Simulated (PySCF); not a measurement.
Screening by computed properties: pick the candidate that meets the target.

All species are isolated and taken at one optimised geometry, non-relativistic unless stated; the electronic structure was computed with PySCF and density fitting.

The conformers computed, where there is a choice (atom-mapped SMILES and torsion angles):
- `[CH3:1][S@+:2]([AlH3-:3])[CH2:4][S:5]([CH3:6])(=[O:7])=[O:8]`: C1–S2–C4–S5 -73°, S2–C4–S5–C6 -172°
- `[CH2:1]=[N:2][GeH2:3][N:4]([CH3:5])[CH3:6]`: C1–N2–Ge3–N4 123°, N2–Ge3–N4–C5 48°
- `[CH2:1]=[CH:2]/[CH:3]=[CH:4]/[C:5](=[CH2:6])[CH3:7]`: C1–C2–C3–C4 180°, C3–C4–C5–C6 180°
- `[CH3:1][O:2][CH2:3][P@H+:4]([CH3:5])[CH:6]1[CH2:7][CH2:8]1`: C1–O2–C3–P4 -179°, O2–C3–P4–C5 -51°, C3–P4–C6–C7 -83°

Question: Wanted: lowest triplet excitation (Tamm–Dancoff) above 5 eV (TDA CAM-B3LYP/def2-SVPD) and dipole moment above 1 D (CAM-B3LYP/def2-SVPD), at PBE0-D3(BJ)/def2-SVP geometries. Which candidate meets both?
A. `C=C/C=C/C(=C)C`
B. `[AlH3-][S@+](CS(C)(=O)=O)C`
C. `O=c1cccco1`
D. `C=[N][GeH2][N](C)C`

Answer: B. Computed values:
```csv
species,lowest triplet excitation (Tamm–Dancoff),dipole moment
C=C/C=C/C(=C)C,2.57 eV,0.30 D
O=c1cccco1,2.89 eV,4.88 D
C=[N][GeH2][N](C)C,3.57 eV,1.19 D
[AlH3-][S@+](CS(C)(=O)=O)C,5.92 eV,3.65 D
```

Question: Wanted: static isotropic polarisability below 70 au (CAM-B3LYP/def2-SVPD) and HOMO–LUMO gap below 10 eV (CAM-B3LYP/def2-SVPD), at PBE0-D3(BJ)/def2-SVP geometries. Which candidate meets both?
A. `COC[P@H+](C)C1CC1`
B. `C[S@+]([AlH3-])CS(C)(=O)=O`
C. `C=[N][GeH2][N](C)C`
D. `C=C/C=C/C(=C)C`
E. `c1ccoc(=O)c1`

Answer: E. Computed values:
```
                   species  static isotropic polarisability  HOMO–LUMO gap
              c1ccoc(=O)c1                          64.2 au        7.52 eV
        C=[N][GeH2][N](C)C                          85.4 au        7.99 eV
         COC[P@H+](C)C1CC1                          93.3 au       10.60 eV
            C=C/C=C/C(=C)C                         102.5 au        7.03 eV
C[S@+]([AlH3-])CS(C)(=O)=O                         118.6 au        9.69 eV
```

Question: Wanted: vertical ionisation energy between 8.05 eV and 8.6 eV (ΔSCF CAM-B3LYP/def2-SVPD) and electronic spatial extent ⟨r²⟩ about the centre of nuclear charge below 1800 bohr² (CAM-B3LYP/def2-SVPD), at PBE0-D3(BJ)/def2-SVP geometries. Which candidate meets both?
A. `COC[P@H+](C)C1CC1`
B. `C=[N][GeH2][N](C)C`
C. `c1ccoc(=O)c1`
D. `C=C/C=C/C(=C)C`
E. `C[S@+]([AlH3-])CS(C)(=O)=O`

Answer: B. Computed values:
```csv
species,vertical ionisation energy,electronic spatial extent ⟨r²⟩ about the centre of nuclear charge
C=C/C=C/C(=C)C,7.99 eV,1141 bohr²
C=[N][GeH2][N](C)C,8.10 eV,989 bohr²
c1ccoc(=O)c1,9.19 eV,610 bohr²
C[S@+]([AlH3-])CS(C)(=O)=O,10.16 eV,1996 bohr²
COC[P@H+](C)C1CC1,14.27 eV,1606 bohr²
```

Question: Wanted: HOMO energy above -7.4 eV (CAM-B3LYP/def2-SVPD) and lowest singlet excitation below 7 eV (TDDFT CAM-B3LYP/def2-SVPD), at PBE0-D3(BJ)/def2-SVP geometries. Which candidate meets both?
A. `COC[P@H+](C)C1CC1`
B. `C[S@+]([AlH3-])CS(C)(=O)=O`
C. `c1ccoc(=O)c1`
D. `C=C/C=C/C(=C)C`
E. `C=[N][GeH2][N](C)C`

Answer: D. Computed values:
| species | HOMO energy | lowest singlet excitation |
| --- | --- | --- |
| COC[P@H+](C)C1CC1 | -13.40 eV | 7.43 eV |
| C[S@+]([AlH3-])CS(C)(=O)=O | -9.30 eV | 6.43 eV |
| c1ccoc(=O)c1 | -8.35 eV | 4.61 eV |
| C=[N][GeH2][N](C)C | -7.51 eV | 4.21 eV |
| C=C/C=C/C(=C)C | -7.36 eV | 4.91 eV |

Run times: 5 timed runs behind this (TDDFT CAM-B3LYP/def2-SVPD; inputs of 11 to 22 atoms) took 70 s to 10 min of wall time each (median 2.3 min), on one thread of AMD EPYC 9B14 or Arm Neoverse V1 (where recorded). Some hosts were shared with other jobs.
